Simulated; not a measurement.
C₅H₁₁O₃, charge -1, singlet, at a GFN2-xTB geometry (a state made from the parent by changing its charge) (a gas-phase anion, which may not be bound at this level); the program with R2SCAN/STO-3G.

The input:
Input:
```yaml
crystal:
  periodic: [false, false, false]
  atoms:
    - {symbol: C, position_ang: [-3.93813186, 0.42639056, -0.18092036]}
    - {symbol: O, position_ang: [-2.66673274, 0.37620914, 0.39975709]}
    - {symbol: C, position_ang: [-1.67106276, -0.04251117, -0.51103363]}
    - {symbol: C, position_ang: [-0.30625530, -0.04512537, 0.17319723]}
    - {symbol: O, position_ang: [0.62913748, -0.50248614, -0.75970812]}
    - {symbol: C, position_ang: [1.92040989, -0.78570668, -0.19492530]}
    - {symbol: C, position_ang: [2.73596814, 0.41856462, 0.40718386]}
    - {symbol: O, position_ang: [3.94841891, 0.08901534, 0.74170506]}
    - {symbol: H, position_ang: [-4.25123502, -0.56067449, -0.54990048]}
    - {symbol: H, position_ang: [-3.96872453, 1.13338012, -1.02186076]}
    - {symbol: H, position_ang: [-4.62798104, 0.75731419, 0.59446895]}
    - {symbol: H, position_ang: [-1.89534388, -1.05535982, -0.88046116]}
    - {symbol: H, position_ang: [-1.63840267, 0.63301139, -1.37882993]}
    - {symbol: H, position_ang: [-0.33803835, -0.70667956, 1.05412469]}
    - {symbol: H, position_ang: [-0.07216048, 0.96936563, 0.52334192]}
    - {symbol: H, position_ang: [2.49653426, -1.20090522, -1.02455141]}
    - {symbol: H, position_ang: [1.81384710, -1.56113191, 0.57912330]}
    - {symbol: H, position_ang: [2.65500603, 1.24483778, -0.38776092]}
    - {symbol: H, position_ang: [2.09434067, 0.81526367, 1.27726250]}
basis:
  gaussian:
    orbitals: STO-3G
hamiltonian:
  xc: r2scan
total_charge: -1
accuracy: high
```

The log (banner, timings and long lists left out):

```
Functional definition: r2SCAN
1135 factors; integrals over basis functions are off by at most 1.2e-8 eV
mean field evaluation 1: about -11339.8542 eV, gradient 3.6e1 eV
mean field evaluation 2: about -11133.1857 eV, gradient 1.6e2 eV
mean field evaluation 4: about -11344.3497 eV, gradient 7.9e0 eV
mean field evaluation 8: about -11344.3660 eV, gradient 3.0e-1 eV
mean field evaluation 16: about -11344.3664 eV, gradient 2.1e-5 eV
mean field -11344.36641163 eV, -416.8977761397 hartree, gradient 7.6e-8 eV, S^2 0.000000; 1 other end points of the search recorded, 0 dependent functions left out
reference -11344.36641229 eV, -416.8977761638 hartree; 33, 33 occupied and 18, 18 virtual orbitals, 1135 factors
Total energy: -11344.36641229 eV, -416.8977761638 hartree
```
